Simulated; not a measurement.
Reactions of BFH₂S₂ (`FB(S)S`).

Isolated molecules relaxed with PBE0-D4/def2-TZVP; ΔE leaves out vibrations. CCSD(T)/CBS is the MP2 limit (def2-TZVPP, def2-QZVPP) plus CCSD(T) − MP2 in def2-TZVPP, frozen cores. This one scheme is used for every species, atoms too. Functionals use def2-TZVPP. Open shells (•) are unrestricted, without spin–orbit coupling. Spin–orbit coupling would lower the free atoms: a little for B, F, S. Elements past krypton have def2 core potentials. Bonds to Br, In are less sure, by a few kJ/mol each and by 10 to 20 or more in all where they break to atoms, as the def2 sets lack core-valence functions. Scalar relativity is left out up to krypton. One conformer a species, not always the lowest.

```
                                                                          reaction  ωB97X-V (kcal/mol)  CCSD/CBS(def2) (kcal/mol)
                                                  `FB(S)S` → B• + F• + 2 H• + 2 S•               520.7                      505.4
                                                       `FB(S)S` + H₂ → `SBS` + H–F                23.1                       20.7
                                                `FB(S)S` + CH₃OH → `COB(S)S` + H–F                 1.2                       -0.3
                                         `FB(S)S` + silanol → `FB(S)O[SiH3]` + H₂S               -16.9                      -17.7
`FB(S)S` + `C[N](C)[In]([OH])[O][SiH3]` → `CN(C)B(F)S` + `[OH][In]([SH])[O][SiH3]`               -35.4                      -35.6
                                                     `FB(S)S` → `F[B]S`• + `[SH]`•               106.7                      103.7
                                         `FB(S)S` + silanol → `[SiH3]OB(S)S` + H–F                 2.5                        0.6
                                           `FB(S)S` + `BOCCS` → `BOB(F)S` + `SCCS`               -15.4                      -17.3
                                                  `FB(S)S` + HBr → `SB(S)Br` + H–F                13.6                       10.9
                                                   `FB(S)S` + NH₃ → `NB(F)S` + H₂S               -11.6                      -11.9
```

Question: Give the CCSD(T)/CBS values in the same order. (Estimate.)

Answer: the program gave: 515.6, 21.1, -1.0, -16.9, -34.9, 106.4, 0.1, -16.9, 9.9, -11.0 kcal/mol.

Largest T1 diagnostic: 0.017, for `F[B]S`•.

Wall times of runs on species here (2 to 17 atoms): PBE0-D4/def2-TZVPP single point (22 runs), 0.05 to 7.5 s each on 2 to 4 threads, plus one NVIDIA H100 GPU for 2 of the runs; CCSD(T)/def2-TZVPP single point (22 runs), 0.1 s to 2.8 min each on 2 to 4 threads, plus one NVIDIA H100 GPU for 6 of the runs; MP2/def2-QZVPP single point (11 runs), 3.4 to 28 s each on 2 to 4 threads, plus one NVIDIA H100 GPU for 3 of the runs; PBE0-D4/def2-TZVP vibrational analysis (16 runs), 0.15 s to 3 min each on 2 to 4 threads. They ran on various AMD EPYC, Arm Neoverse and Intel Xeon processors (where recorded). Some hosts and some GPUs were shared, so the times are rough. The program was a development build.
